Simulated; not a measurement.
Bh3+, configuration [Rn] 5f14 6d4 (the NIST ground configuration).

All-electron calculation, Dirac Kohn-Sham, LDA (Slater exchange, Perdew-Wang correlation), spin-unpolarised, spherical densities, point nucleus; open shells are shared between the two j in proportion to 2j + 1. Program: a radial shooting solver on a logarithmic mesh with Libxc functionals.

Energy parts (hartree):
part                        energy
total                  -41862.8013
kinetic                 57823.4516
electron-nucleus      -114103.6113
Hartree                 15038.2338
exchange-correlation     -620.8754

Orbitals (lengths in bohr, moments of r in powers of bohr):
orbital,occ.,eigenvalue (hartree),<r^2>
1s1/2,2,-6250.030,0.0001636
2s1/2,2,-1243.033,0.002348
2p1/2,2,-1202.948,0.001553
2p3/2,4,-893.8343,0.002706
3s1/2,2,-329.0716,0.01543
3p1/2,2,-311.1587,0.01363
3p3/2,4,-237.1718,0.01963
3d3/2,4,-211.1509,0.01444
3d5/2,6,-197.8458,0.01598
4s1/2,2,-92.01680,0.06974
4p1/2,2,-83.67498,0.06834
4p3/2,4,-62.98178,0.09310
4d3/2,4,-50.51997,0.08917
4d5/2,6,-47.03694,0.09637
4f5/2,6,-30.62093,0.08414
4f7/2,8,-29.61662,0.08735
5s1/2,2,-23.38495,0.2751
5p1/2,2,-19.81647,0.2894
5p3/2,4,-14.09447,0.3937
5d3/2,4,-9.05430,0.4569
5d5/2,6,-8.23004,0.4965
5f5/2,6,-2.45475,0.7938
5f7/2,8,-2.30400,0.8381
6s1/2,2,-4.65265,1.232
6p1/2,2,-3.48275,1.462
6p3/2,4,-2.44507,2.157
6d3/2,1.6,-1.19340,3.879
6d5/2,2.4,-1.11421,4.316

The highest occupied level is 6d5/2 at -30.319 eV. Summed over all electrons, <r^2> = 52.66 bohr^2, which gives a Langevin (diamagnetic) susceptibility term of -41.7 x 10^-6 cm^3/mol. The density falls to 0.001 e/bohr^3 at r = 3.66 bohr.

The run behind this took 0.25 s of wall time on one thread (processor not recorded).
